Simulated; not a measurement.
Values are calculated unless marked as measured or tabulated.
Species: At V. Configuration: [Hg] 6p1.

Code: a radial shooting solver on a logarithmic mesh with Libxc functionals. Model: scalar-relativistic Kohn-Sham, r2SCAN, spin-polarised, spherical densities, finite nucleus; open shells are filled with parallel spins first (spin-orbit coupling, left out, can overturn this in heavy ions); meta-GGA in the generalised Kohn-Sham scheme; Fermi nuclear charge, rms radius 5.5391 fm.

Energy parts (Ry):
total: -45718.4113
kinetic: 52198.6577
electron-nucleus: -114276.0700
Hartree: 17179.7483
exchange-correlation: -820.7473

Orbitals (lengths in bohr, moments of r in powers of bohr; r(max) is where P^2 peaks):
1s up: occ. 1; eigenvalue (Ry) -7056.971; <r> 0.01529; r(max) 0.009300
1s down: occ. 1; eigenvalue (Ry) -7056.967; <r> 0.01529; r(max) 0.009300
2s up: occ. 1; eigenvalue (Ry) -1284.331; <r> 0.06430; r(max) 0.05431
2s down: occ. 1; eigenvalue (Ry) -1284.330; <r> 0.06430; r(max) 0.05431
2p up: occ. 3; eigenvalue (Ry) -1092.924; <r> 0.05883; r(max) 0.04555
2p down: occ. 3; eigenvalue (Ry) -1092.923; <r> 0.05883; r(max) 0.04555
3s up: occ. 1; eigenvalue (Ry) -316.6724; <r> 0.1658; r(max) 0.1531
3s down: occ. 1; eigenvalue (Ry) -316.6715; <r> 0.1658; r(max) 0.1532
3p up: occ. 3; eigenvalue (Ry) -262.1467; <r> 0.1684; r(max) 0.1540
3p down: occ. 3; eigenvalue (Ry) -262.1454; <r> 0.1684; r(max) 0.1540
3d up: occ. 5; eigenvalue (Ry) -208.8789; <r> 0.1529; r(max) 0.1258
3d down: occ. 5; eigenvalue (Ry) -208.8775; <r> 0.1529; r(max) 0.1258
4s up: occ. 1; eigenvalue (Ry) -77.53411; <r> 0.3632; r(max) 0.3434
4s down: occ. 1; eigenvalue (Ry) -77.53134; <r> 0.3632; r(max) 0.3434
4p up: occ. 3; eigenvalue (Ry) -59.60382; <r> 0.3880; r(max) 0.3633
4p down: occ. 3; eigenvalue (Ry) -59.60102; <r> 0.3880; r(max) 0.3633
4d up: occ. 5; eigenvalue (Ry) -39.51198; <r> 0.4062; r(max) 0.3683
4d down: occ. 5; eigenvalue (Ry) -39.50876; <r> 0.4062; r(max) 0.3683
4f up: occ. 7; eigenvalue (Ry) -17.57248; <r> 0.4177; r(max) 0.3284
4f down: occ. 7; eigenvalue (Ry) -17.56878; <r> 0.4177; r(max) 0.3284
5s up: occ. 1; eigenvalue (Ry) -17.05404; <r> 0.7907; r(max) 0.7370
5s down: occ. 1; eigenvalue (Ry) -17.04535; <r> 0.7909; r(max) 0.7371
5p up: occ. 3; eigenvalue (Ry) -11.88598; <r> 0.8950; r(max) 0.8194
5p down: occ. 3; eigenvalue (Ry) -11.88013; <r> 0.8950; r(max) 0.8196
5d up: occ. 5; eigenvalue (Ry) -6.05800; <r> 1.110; r(max) 0.9617
5d down: occ. 5; eigenvalue (Ry) -6.04474; <r> 1.105; r(max) 0.9614
6s up: occ. 1; eigenvalue (Ry) -4.32468; <r> 1.823; r(max) 1.670
6s down: occ. 1; eigenvalue (Ry) -4.22227; <r> 1.801; r(max) 1.654
6p up: occ. 1; eigenvalue (Ry) -3.13166; <r> 2.162; r(max) 1.978
6p down: occ. 0; eigenvalue (Ry) -2.99798; <r> 2.143; r(max) 1.964

The highest occupied level is 6p up at -42.608 eV. The spin density at the nucleus is -22.90 e/bohr^3 (1s -1.09, 2s 0.48, 3s 0.66, 4s 0.60, 5s 2.66, 6s -26.21). Spin moment in Bohr magnetons: 1. The density falls to 0.001 e/bohr^3 at r = 3.47 bohr.

Time and hardware: the run behind this took 0.28 s (wall time) on one thread (processor not recorded).
